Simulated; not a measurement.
Isoelectronic series with 4 electrons, all held in the configuration [He] 2s2, which need not be the ground one along the series. All-electron calculation, scalar-relativistic Kohn-Sham, PBE, spin-polarised, spherical densities, point nucleus. Program: a radial shooting solver on a logarithmic mesh with Libxc functionals. Total energies (hartree) and orbital eigenvalues (eV) (* marks an orbital that is empty in some or all of the ions):

ion     E (hartree)        2p*         2s         1s
Nb37+   -2086.90620  -5027.674  -5203.862  -21969.70
Ru40+   -2417.74898  -5858.936  -6072.287  -25504.08
Ag43+   -2775.19841  -6756.339  -7014.591  -29324.91
Sn46+   -3159.93796  -7720.631  -8032.936  -33439.15
I49+    -3572.72847  -8752.621  -9129.737  -37854.54
Ba52+    -4014.4167  -9853.177  -10307.69  -42579.70
Pr55+    -4485.9452  -11023.23  -11569.79  -47624.23
Sm58+    -4988.3642  -12263.76  -12919.40  -52998.80
Tb61+    -5522.8455  -13575.82  -14360.27  -58715.32
Er64+    -6090.6989  -14960.54  -15896.60  -64787.12
Lu67+    -6693.3926  -16419.10  -17533.12  -71229.08
W70+     -7332.5770  -17952.75  -19275.13  -78057.96
Ir73+    -8010.1140  -19562.82  -21128.64  -85292.62
Hg76+    -8728.1133  -21250.71  -23100.50  -92954.42
Bi79+    -9488.9770  -23017.91  -25198.47  -101067.7
Rn82+   -10295.4556  -24865.97  -27431.50  -109660.2
Ac85+   -11150.7193  -26796.53  -29809.92  -118763.9
U88+    -12058.4485  -28811.32  -32345.73  -128416.0
Am91+   -13022.9540  -30912.16  -35053.03  -138659.8
Cf94+   -14049.3337  -33100.94  -37948.54  -149546.5
Md97+   -15143.6866  -35379.66  -41052.31  -161137.5
Rf100+  -16313.4079  -37750.40  -44388.68  -173506.8
Bh103+  -17567.6066  -40215.33  -47987.75  -186745.5
Ds106+  -18917.7175  -42776.69  -51887.34  -200967.8

Time and hardware: 24 timed runs behind this took 0.08 to 0.09 s of wall time each (median 0.08 s), on one thread (processor not recorded).
